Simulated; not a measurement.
Cr3+, configuration [Ne] 3s2 3p5 3d3 4p1 (not the ground configuration).

All-electron calculation, non-relativistic Kohn-Sham, SCAN, spin-unpolarised, spherical densities, point nucleus; meta-GGA in the generalised Kohn-Sham scheme. Program: a radial shooting solver on a logarithmic mesh with Libxc functionals.

Energy parts (hartree):
| part | energy |
|---|---|
| total | -1039.90513 |
| kinetic | 1039.09925 |
| electron-nucleus | -2433.19267 |
| Hartree | 401.02265 |
| exchange-correlation | -46.83435 |

Orbitals (lengths in bohr, moments of r in powers of bohr; <r^-3> diverges for s and p1/2):
[
 {"orbital": "1s", "occ.": "2", "eigenvalue (hartree)": "-217.2203", "<r^-3>": "-"},
 {"orbital": "2s", "occ.": "2", "eigenvalue (hartree)": "-26.46470", "<r^-3>": "-"},
 {"orbital": "2p", "occ.": "6", "eigenvalue (hartree)": "-22.73926", "<r^-3>": "352.0"},
 {"orbital": "3s", "occ.": "2", "eigenvalue (hartree)": "-4.55795", "<r^-3>": "-"},
 {"orbital": "3p", "occ.": "5", "eigenvalue (hartree)": "-3.47669", "<r^-3>": "45.19"},
 {"orbital": "3d", "occ.": "3", "eigenvalue (hartree)": "-1.75721", "<r^-3>": "4.432"},
 {"orbital": "4p", "occ.": "1", "eigenvalue (hartree)": "-0.92640", "<r^-3>": "5.799"}
]

The highest occupied level is 4p at -25.209 eV. The density falls to 0.001 e/bohr^3 at r = 3.76 bohr. Virial ratio -V/T = 2.00078.

Cost: the run behind this needed 0.07 s (wall time) on one thread (processor not recorded).
